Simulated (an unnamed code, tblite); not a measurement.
Forces on Cu(NCMe)(SMe) (C3H6CuNS) at its r2SCAN-D4/def2-SVP geometry. The state is a singlet with charge 0.

The xTB rows come from tblite. No other spin state of charge 0 was run.

GFN1-xTB (tblite), largest force 2.03 eV/Å:

```xyz
12
positions Å, forces eV/Å
C     1.617    0.770    1.237   -0.650   -0.605   -0.909
C     2.357    1.459    2.271    0.141    0.123    0.180
C    -2.676   -1.305   -2.088   -0.387    0.018   -0.008
Cu    0.100   -0.652   -0.902   -0.270   -0.312   -0.463
N     1.025    0.214    0.400    1.077    0.950    1.437
S    -0.917   -1.690   -2.455   -0.220    0.128    0.156
H     3.436    1.393    2.066   -0.316    0.009    0.045
H     2.157    1.005    3.255    0.038    0.118   -0.304
H     2.069    2.521    2.306    0.064   -0.319   -0.028
H    -2.988   -1.682   -1.101    0.128    0.122   -0.330
H    -3.293   -1.806   -2.850    0.298    0.128    0.209
H    -2.887   -0.226   -2.139    0.097   -0.360    0.015
```

GFN2-xTB (tblite), largest force 1.14 eV/Å:

```
C -0.300 -0.289 -0.435
C -0.144 -0.146 -0.223
C -0.617 -0.002 -0.059
Cu 0.608 0.532 0.803
N 0.347 0.347 0.521
S -0.500 -0.020 -0.078
H -0.361 -0.025 -0.005
H 0.004 0.086 -0.358
H 0.030 -0.358 -0.079
H 0.317 0.095 -0.315
H 0.326 0.135 0.222
H 0.288 -0.355 0.007
```

PBE-D4/def2-TZVP (unnamed code), largest force 0.30 eV/Å:

```
C -0.105 -0.096 -0.146
C 0.023 0.015 0.023
C -0.221 0.027 0.022
Cu -0.014 -0.075 -0.108
N 0.146 0.144 0.219
S 0.002 0.059 0.081
H -0.040 0.006 0.013
H 0.006 0.018 -0.043
H 0.010 -0.045 -0.003
H 0.066 0.024 -0.085
H 0.067 0.014 0.027
H 0.060 -0.092 -0.002
```

Wall time with 12 atoms in the input: PBE-D4/def2-TZVP single point in the unnamed code, 3.7 s on 4 threads, on Arm Neoverse V1. The hosts were shared with other jobs. The unnamed code was a development build.
